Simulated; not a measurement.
System: SnCl, charge 0, multiplicity 2. SMILES: [Sn][Cl]
Geometry: optimised at B3LYP-D3(BJ)/def2-TZVP.

Quantity: vertical electron affinity (to the triplet state of charge -1; a negative value means that the extra electron is unbound and the number depends on the basis; each state is the SCF solution reached for its spin), in eV. Correlated levels leave the core frozen; radicals and triplets are spin-unrestricted; no spin-orbit term is included. Frozen are the shells of the preceding noble gas and the d and f shells that filled before the atom's block. Elements after Kr use the def2 effective core potentials (scalar-relativistic). Anions need diffuse functions: plain sets have none, and the def2-D sets add few, on some elements no p functions. CBS(X,Y): correlation extrapolated as X^-3; Hartree-Fock from the larger set.

```json
[
 {"level": "SVWN5/def2-TZVPD", "program": "unnamed code", "vertical electron affinity (eV)": "1.43"},
 {"level": "PBE0/def2-TZVPD", "program": "unnamed code", "vertical electron affinity (eV)": "1.39"},
 {"level": "wB97X/def2-TZVPD", "program": "unnamed code", "vertical electron affinity (eV)": "1.22"},
 {"level": "B2PLYP/def2-TZVPD", "program": "unnamed code", "vertical electron affinity (eV)": "1.25"},
 {"level": "RI-MP2/CBS(def2-TZVPPD,def2-QZVPPD)", "program": "unnamed code", "vertical electron affinity (eV)": "1.39"},
 {"level": "CCSD/def2-TZVPPD", "program": "unnamed code", "vertical electron affinity (eV)": "1.31"}
]
```
